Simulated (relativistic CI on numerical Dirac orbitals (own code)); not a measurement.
Rg¹⁰²⁺: computed level list

Calculated at this level of theory: Dirac-Coulomb-Breit CI, orbitals from a KLI potential per configuration, model QED (radiative potential, 1s self-energy scaled to tabulated hydrogen-like ionisation energies up to Z = 110 and extrapolated), unscaled Slater integrals (own radial code, finite nucleus).

CI space (outside the closed core 1s2): 2s2 2p5, 2s 2p6, 2s2 2p4 3s, 2s2 2p4 3p, 2s2 2p4 3d, 2p6 3s, 2s 2p5 3s, 2p6 3p, 2p6 3d, 2s2 2p4 4s, 2s 2p5 3p, 2s2 2p4 4p, 2s2 2p3 3s2, 2s2 2p4 4d, 2s2 2p4 4f, 2s 2p5 3d. Levels of other configurations are missing.

| No. | Configuration | Term | J | E (Ry) | % | Next component (%) | Landé g | jj configuration (%) |
| --- | --- | --- | --- | --- | --- | --- | --- | --- |
| 41 | 2s2 2p4 4p | 2D° | 5/2 | 2137.55 | 52 | 39 4P° | 1.274 | 2p3/2^2 4p3/2 (100) |
| 42 | 2s2 2p4 4p | 2P° | 1/2 | 2137.61 | 51 | 37 2S° | 1.187 | 2p3/2^2 4p3/2 (100) |
| 43 | 2s2 2p4 4p | 2P° | 3/2 | 2142.17 | 32 | 18 2D° | 1.259 | 2p3/2^2 4p3/2 (64) |
| 44 | 2s2 2p4 4d | 2F | 7/2 | 2144.16 | 39 | 30 2G | 1.049 | 2p3/2^2 4d3/2 (100) |
| 45 | 2s2 2p4 4d | 2F | 5/2 | 2144.32 | 30 | 29 4D | 1.083 | 2p3/2^2 4d3/2 (100) |
| 46 | 2s2 2p4 4d | 4D | 3/2 | 2144.44 | 29 | 28 2D | 1.153 | 2p3/2^2 4d3/2 (100) |
| 47 | 2s2 2p4 4d | 4P | 1/2 | 2144.54 | 54 | 23 2P | 1.696 | 2p3/2^2 4d3/2 (100) |
| 48 | 2s2 2p4 4p | 2P° | 3/2 | 2147.00 | 67 | 10 4D° | 1.310 | 2p3/2^2 4p3/2 (96) |
| 49 | 2s2 2p4 4d | 2D | 3/2 | 2153.03 | 72 | 16 4F | 0.782 | 2p3/2^2 4d3/2 (100) |
| 50 | 2s2 2p4 4d | 4F | 9/2 | 2162.18 | 67 | 33 2G | 1.212 | 2p3/2^2 4d5/2 (100) |
| 51 | 2s2 2p4 4d | 2F | 7/2 | 2162.23 | 50 | 40 4D | 1.209 | 2p3/2^2 4d5/2 (100) |
| 52 | 2s2 2p4 4d | 2P | 1/2 | 2162.91 | 66 | 20 2S | 1.115 | 2p3/2^2 4d5/2 (100) |
| 53 | 2s2 2p4 4d | 2D | 5/2 | 2163.92 | 54 | 19 4P | 1.197 | 2p3/2^2 4d5/2 (100) |
| 54 | 2s2 2p4 4d | 2P | 3/2 | 2163.96 | 47 | 32 2D | 1.191 | 2p3/2^2 4d5/2 (100) |
| 55 | 2s2 2p4 4f | 2G° | 9/2 | 2165.36 | 40 | 31 2H° | 1.021 | 2p3/2^2 4f5/2 (100) |
| 56 | 2s2 2p4 4f | 2G° | 7/2 | 2165.50 | 35 | 25 4F° | 1.010 | 2p3/2^2 4f5/2 (100) |
| 57 | 2s2 2p4 4f | 2F° | 5/2 | 2165.62 | 36 | 33 4F° | 0.980 | 2p3/2^2 4f5/2 (100) |
| 58 | 2s2 2p4 4f | 4D° | 3/2 | 2165.72 | 43 | 33 2D° | 0.891 | 2p3/2^2 4f5/2 (100) |
| 59 | 2s2 2p4 4f | 4D° | 1/2 | 2165.75 | 67 | 33 2P° | 0.289 | 2p3/2^2 4f5/2 (100) |
| 60 | 2s 2p5 3s | 4P° | 5/2 | 2167.63 | 100 |  | 1.511 | 2s 2p3/2^3 3s (100) |
| 61 | 2s2 2p4 4d | 2D | 5/2 | 2171.54 | 69 | 9 4D | 1.181 | 2p3/2^2 4d5/2 (100) |
| 62 | 2s 2p5 3s | 2P° | 3/2 | 2172.16 | 70 | 29 4P° | 1.344 | 2s 2p3/2^3 3s (99) |
| 63 | 2s2 2p4 4f | 4G° | 11/2 | 2173.54 | 67 | 33 2H° | 1.171 | 2p3/2^2 4f7/2 (100) |
| 64 | 2s2 2p4 4f | 2G° | 9/2 | 2173.62 | 49 | 39 4F° | 1.163 | 2p3/2^2 4f7/2 (100) |
| 65 | 2s2 2p4 4f | 2F° | 7/2 | 2173.87 | 54 | 18 4F° | 1.148 | 2p3/2^2 4f7/2 (100) |
| 66 | 2s2 2p4 4f | 2F° | 5/2 | 2173.91 | 44 | 32 2D° | 1.070 | 2p3/2^2 4f7/2 (82) |
| 67 | 2s2 2p4 4f | 2D° | 3/2 | 2173.92 | 55 | 28 2P° | 1.027 | 2p3/2^2 4f7/2 (100) |
| 68 | 2s2 2p4 4f | 2F° | 5/2 | 2174.34 | 55 | 23 2D° | 0.886 | 2p3/2^2 4f5/2 (82) |
| 69 | 2s 2p5 3s | 2P° | 1/2 | 2180.90 | 88 | 11 4P° | 0.818 | 2s 2p3/2^3 3s (100) |
| 70 | 2s2 2p4 4f | 2F° | 7/2 | 2182.46 | 69 | 9 4D° | 1.125 | 2p3/2^2 4f7/2 (100) |
| 71 | 2s 2p5 3s | 2P° | 3/2 | 2182.81 | 83 | 16 4P° | 1.333 | 2s 2p3/2^3 3s (99) |
| 72 | 2s 2p5 3p | 2D | 5/2 | 2186.54 | 44 | 39 4D | 1.245 | 2s 2p3/2^3 3p1/2 (100) |
| 73 | 2s 2p5 3p | 4P | 3/2 | 2187.09 | 44 | 28 4S | 1.567 | 2s 2p3/2^3 3p1/2 (100) |
| 74 | 2s 2p5 3p | 2P | 1/2 | 2198.72 | 44 | 30 2S | 1.266 | 2s 2p3/2^3 3p1/2 (100) |
| 75 | 2s 2p5 3p | 2D | 3/2 | 2198.76 | 60 | 20 4D | 0.933 | 2s 2p3/2^3 3p1/2 (100) |
| 76 | 2s2 2p4 3p | 4D° | 5/2 | 2352.31 | 52 | 34 4P° | 1.375 | 2p1/2 2p3/2^3 3p3/2 (100) |
| 77 | 2s2 2p4 3p | 2P° | 1/2 | 2352.64 | 38 | 28 4P° | 1.519 | 2p1/2 2p3/2^3 3p3/2 (100) |
| 78 | 2s2 2p4 3p | 2D° | 3/2 | 2352.73 | 54 | 26 2P° | 1.055 | 2p1/2 2p3/2^3 3p3/2 (100) |
| 79 | 2s2 2p4 3p | 2F° | 7/2 | 2352.77 | 67 | 33 4D° | 1.166 | 2p1/2 2p3/2^3 3p3/2 (100) |
| 80 | 2s2 2p4 3p | 4S° | 3/2 | 2354.43 | 35 | 28 2D° | 1.389 | 2p1/2 2p3/2^3 3p3/2 (100) |
| 81 | 2s2 2p4 3p | 2D° | 5/2 | 2354.66 | 69 | 14 2F° | 1.128 | 2p1/2 2p3/2^3 3p3/2 (100) |
| 82 | 2s2 2p4 3p | 2P° | 1/2 | 2362.45 | 87 | 9 4D° | 0.525 | 2p1/2 2p3/2^3 3p3/2 (100) |
| 83 | 2s2 2p4 3d | 4D | 1/2 | 2369.91 | 80 | 17 2P | 0.134 | 2p1/2 2p3/2^3 3d3/2 (100) |
| 84 | 2s2 2p4 3d | 2G | 7/2 | 2370.60 | 60 | 24 2F | 0.937 | 2p1/2 2p3/2^3 3d3/2 (100) |
| 85 | 2s2 2p4 3d | 4F | 3/2 | 2370.91 | 37 | 29 4D | 0.826 | 2p1/2 2p3/2^3 3d3/2 (100) |
| 86 | 2s2 2p4 3d | 4F | 5/2 | 2371.04 | 56 | 21 2D | 0.989 | 2p1/2 2p3/2^3 3d3/2 (100) |
| 87 | 2s2 2p4 3d | 2P | 1/2 | 2372.74 | 38 | 35 4P | 1.596 | 2p1/2 2p3/2^3 3d3/2 (100) |
| 88 | 2s2 2p4 3d | 2F | 5/2 | 2372.90 | 50 | 29 2D | 0.998 | 2p1/2 2p3/2^3 3d3/2 (100) |
| 89 | 2s2 2p4 3d | 2D | 3/2 | 2373.63 | 34 | 31 2P | 1.144 | 2p1/2 2p3/2^3 3d3/2 (100) |
| 90 | 2s 2p5 3p | 4D | 7/2 | 2407.56 | 94 | 3 2s2 2p4 3d 4D | 1.353 | 2s 2p3/2^3 3p3/2 (94) |
| 91 | 2s 2p5 3p | 2P | 3/2 | 2409.12 | 55 | 30 4S | 1.409 | 2s 2p3/2^3 3p3/2 (98) |
| 92 | 2s 2p5 3p | 4P | 5/2 | 2409.87 | 57 | 37 2D | 1.362 | 2s 2p3/2^3 3p3/2 (97) |
| 93 | 2s2 2p4 3d | 4D | 7/2 | 2412.37 | 44 | 37 4F | 1.273 | 2p1/2 2p3/2^3 3d5/2 (94) |
| 94 | 2s2 2p4 3d | 2G | 9/2 | 2412.80 | 67 | 33 4F | 1.123 | 2p1/2 2p3/2^3 3d5/2 (100) |
| 95 | 2s 2p5 3p | 2P | 1/2 | 2413.30 | 45 | 43 2S | 1.206 | 2s 2p3/2^3 3p3/2 (100) |
| 96 | 2s2 2p4 3d | 2P | 3/2 | 2413.56 | 48 | 20 4P | 1.289 | 2p1/2 2p3/2^3 3d5/2 (97) |
| 97 | 2s2 2p4 3d | 2F | 5/2 | 2413.63 | 44 | 24 2D | 1.062 | 2p1/2 2p3/2^3 3d5/2 (100) |
| 98 | 2s2 2p4 3d | 2D | 5/2 | 2414.75 | 41 | 38 4P | 1.264 | 2p1/2 2p3/2^3 3d5/2 (95) |
| 99 | 2s2 2p4 3d | 2F | 7/2 | 2415.07 | 73 | 15 4F | 1.099 | 2p1/2 2p3/2^3 3d5/2 (100) |
| 100 | 2s2 2p4 3d | 2D | 3/2 | 2417.86 | 61 | 21 2P | 0.901 | 2p1/2 2p3/2^3 3d5/2 (99) |
| 101 | 2s2 2p4 3d | 2P | 1/2 | 2418.04 | 56 | 37 2S | 1.275 | 2p1/2 2p3/2^3 3d5/2 (98) |
| 102 | 2s 2p5 3p | 2D | 5/2 | 2420.81 | 70 | 19 4D | 1.222 | 2s 2p3/2^3 3p3/2 (98) |
| 103 | 2s 2p5 3p | 2P | 3/2 | 2421.84 | 54 | 28 2D | 1.220 | 2s 2p3/2^3 3p3/2 (98) |
| 104 | 2s 2p5 3p | 2S | 1/2 | 2425.81 | 57 | 22 2P | 1.717 | 2s 2p3/2^3 3p3/2 (98) |
| 105 | 2s 2p5 3d | 4P° | 1/2 | 2425.86 | 84 | 13 4D° | 2.112 | 2s 2p3/2^3 3d3/2 (100) |
| 106 | 2s 2p5 3d | 2F° | 7/2 | 2425.92 | 52 | 41 4F° | 1.131 | 2s 2p3/2^3 3d3/2 (100) |
| 107 | 2s 2p5 3d | 4P° | 3/2 | 2426.71 | 45 | 40 4D° | 1.304 | 2s 2p3/2^3 3d3/2 (100) |
| 108 | 2s 2p5 3d | 4D° | 5/2 | 2427.22 | 42 | 23 4F° | 1.163 | 2s 2p3/2^3 3d3/2 (100) |
| 109 | 2s 2p5 3d | 2F° | 5/2 | 2438.10 | 66 | 15 4F° | 0.905 | 2s 2p3/2^3 3d3/2 (100) |
| 110 | 2s 2p5 3d | 2P° | 1/2 | 2438.25 | 72 | 26 4D° | 0.513 | 2s 2p3/2^3 3d3/2 (100) |

Energies count from the lowest computed level; ° marks odd parity. Filled j subshells are mostly left out of the jj labels.

The mean weight of the leading LS term, summed over parents, in these 70 levels is 56 %, and that of the leading jj configuration (from the same eigenvectors) 98 %, so jj coupling describes them better and the LS labels are nominal.

At this charge energies of transitions that change n are usually good to better than 1 %, and those within a shell (Δn = 0) to a few per cent.

LS names give the leading component of a level, which can be under half, so a name can repeat, a term be missing and a line seem to break the LS rules.

The run behind this took 0.53 s of wall time on one thread (processor not recorded).
